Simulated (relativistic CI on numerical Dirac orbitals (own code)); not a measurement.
Radial parameters of Ra XXXVIII

Calculated at this level of theory: Dirac-Coulomb-Breit CI, separate exchange-only KLI orbitals for each configuration, QED by a radiative potential, unscaled Slater integrals (own radial code, finite nucleus).

Slater integrals F^k, G^k are unscaled and averaged over j, outside the closed core [Ar] 3d10 4p6 4d10; ζ comes from projecting the Hamiltonian with its Breit term on Σ l·s of the shell.

- 4s²4f⁵: F^2(4f,4f) = 316670, F^4(4f,4f) = 206950, F^6(4f,4f) = 151520, ζ(4f) = 24143 cm⁻¹; <r>(4f) = 0.3331, <r^2>(4f) = 0.1267 (bohr units).
- 4s²4f⁴5s: F^2(4f,4f) = 319200, F^4(4f,4f) = 208700, F^6(4f,4f) = 152830, ζ(4f) = 24587, G^3(4f,5s) = 41836 cm⁻¹; <r>(4f) = 0.3309, <r^2>(4f) = 0.1249, <r>(5s) = 0.5988, <r^2>(5s) = 0.4001 (bohr units).
- 4s²4f⁴5p: F^2(4f,4f) = 319360, F^4(4f,4f) = 208820, F^6(4f,4f) = 152930, ζ(4f) = 24633, F^2(4f,5p) = 128780, G^2(4f,5p) = 36974, G^4(4f,5p) = 35761, ζ(5p) = 394600 cm⁻¹; <r>(4f) = 0.3308, <r^2>(4f) = 0.1248, <r>(5p) = 0.6328, <r^2>(5p) = 0.4487 (bohr units).

Averages of the first 8 configurations, taken without configuration mixing, which lowers the lowest level and can move excited configurations by several eV; other configurations of the list can lie among them:

| Configuration | Parity | States | Average energy above the lowest level (eV) |
| --- | --- | --- | --- |
| 4s²4f⁵ | odd | 2002 | 39.9 |
| 4s²4f⁴5s | even | 2002 | 316.7 |
| 4s²4f⁴5p | odd | 6006 | 431.4 |
| 4s²4f³5s² | odd | 364 | 607.6 |
| 4s²4f³5s5p | even | 4368 | 718.5 |
| 4s4f⁶ | even | 6006 | 975.7 |
| 4s²4f³5p² | odd | 5460 | 836.9 |
| 4s²4f⁴6s | even | 2002 | 805.6 |

The run behind this took 1 s of wall time on one thread (processor not recorded).
